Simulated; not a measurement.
Consider the substitution at a C–C bond: `CC1(F)[SiH2]S1` + `[OH][Mo]([OH])([F])([F])([F])[Cl]` → `C[O][Mo]([OH])([F])([F])([F])[Cl]` + `FC1[SiH2]S1`.

Calculated with an electronic-structure code (gas phase, PBE0-D4/def2-TZVP geometries, no zero-point term in ΔE). CCSD(T)/CBS adds triple-zeta CCSD(T) − MP2 to the extrapolated MP2 energy (def2 sets, frozen cores). Functionals use def2-TZVPP. B3LYP here is the variant with VWN-RPA as its local correlation; programs differ in this. def2 core potentials past Kr. For Mo outer-core shells are correlated without core-valence functions, which leaves a few kJ/mol of doubt a bond. One conformer a species, not always the lowest.

```
        level  ΔE (eV)
      PBE0-D4     0.29
      ωB97X-V     0.27
       B2PLYP     0.20
          PBE     0.27
       r2SCAN     0.30
        B3LYP     0.23
HF/def2-TZVPP     0.22
 HF/CBS(def2)     0.22
```

(1) What does CCSD(T)/CBS give? (Estimate.)

Largest T1 diagnostic among the species: 0.025, so the coupled-cluster value is less sure than usual.

## Answers

(1) The program gave: +0.24 eV. The listed levels differ from it by 0.05, 0.03, -0.04, 0.03, 0.06, -0.01, -0.02, -0.02 eV.

CCSD(T)/CBS has its own doubt, a few kJ/mol and more with outer-core shells, so smaller differences from it don't rank the levels.

Wall-clock times of runs on species here: PBE0-D4/def2-TZVP vibrational analysis (2 runs), 97 s to 1.7 min each. They ran on 2 threads of AMD EPYC 7R13 or Arm Neoverse V1, plus one NVIDIA H100 GPU for one of the runs. Shared hosts and GPUs; development build.
